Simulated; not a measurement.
Consider the formal exchange of groups at a C–C bond: `C#CCCCC` + `O[CH2][GeH3]` → `C#C[CH](O)[GeH3]` + `CCCC`.

Gas-phase electronic energies from the program, PBE0-D4/def2-TZVP geometries. CCSD(T)/CBS adds triple-zeta CCSD(T) − MP2 to the extrapolated MP2 energy (def2 sets, frozen cores). DFT in def2-TZVPP. B3LYP here is the variant with VWN-RPA as its local correlation; programs differ in this. For Ge outer-core shells are correlated without core-valence functions, which leaves a few kJ/mol of doubt a bond. Scalar relativity is left out up to krypton. One conformer a species, not always the lowest.

| level | ΔE (kJ/mol) |
| --- | --- |
| B3LYP-D4 | -5.4 |
| PBE0 | -3.9 |

Problem. What does CCSD(T)/CBS give? (Estimate.)

Solution. The program gave: -1.8 kJ/mol. The listed levels differ from it by -3.6, -2.1 kJ/mol.

Largest T1 diagnostic among the species: 0.012.

From PBE to PBE0 (25 % exact exchange), in def2-TZVPP and without D4, ΔE moves by +4.1 kJ/mol. In def2-TZVPP, CCSD(T) changes the Hartree–Fock value by −6.5 kJ/mol (the triples alone add −1.9 kJ/mol) and MP2 changes it by −7.1 kJ/mol.

CCSD(T)/CBS has its own doubt, a few kJ/mol and more with outer-core shells, so smaller differences from it don't rank the levels.

Wall times of runs on species here: PBE0-D4/def2-TZVP vibrational analysis (3 runs), 52 s to 3.1 min each. They ran on 2 threads of AMD EPYC 7R13 or AMD EPYC 9R45 (where recorded), plus one NVIDIA H100 GPU for one of the runs. Some shared hosts and GPUs; development build.
